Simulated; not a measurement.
Results of a calculation; reference values are marked as such.
Species: Co XXII. Configuration: [He] 2s1.75 2p2.25 (fractional occupations, a model configuration). Level of theory: Dirac Kohn-Sham, HCTH/407, spin-unpolarised, spherical densities, finite nucleus; open shells are shared between the two j in proportion to 2j + 1; Fermi nuclear charge, rms radius 3.7875 fm (a radial shooting solver on a logarithmic mesh with Libxc functionals).

Radial electron density D(r) = 4 pi r^2 rho(r):

```
   r/bohr * D(r) (the largest magnitude, 31.2, reaches the edge; | marks zero)
 0.002731 | *
 0.003309 |  *
 0.004009 |   *
 0.004858 |     *
 0.005934 |       *
  0.00719 |          *
 0.008711 |              *
  0.01056 |                   *
  0.01279 |                        *
   0.0155 |                               *
  0.01878 |                                      *
  0.02275 |                                             *
  0.02757 |                                                   *
   0.0334 |                                                      *
   0.0408 |                                                      *
  0.04943 |                                                  *
   0.0599 |                                           *
  0.07258 |                                   *
  0.08794 |                             *
   0.1066 |                          *
   0.1291 |                           *
   0.1564 |                               *
   0.1895 |                               *
   0.2297 |                           *
   0.2783 |                   *
   0.3399 |          *
   0.4118 |   *
    0.499 |*
   0.6046 *
   0.7326 *
```

D(r) has 2 maxima, at r = 0.0371, 0.179 bohr, and minima at 0.108 bohr, inside which lie 2.26 electrons.

Timing: the calculation behind this took 0.05 s of wall time on one thread (processor not recorded).
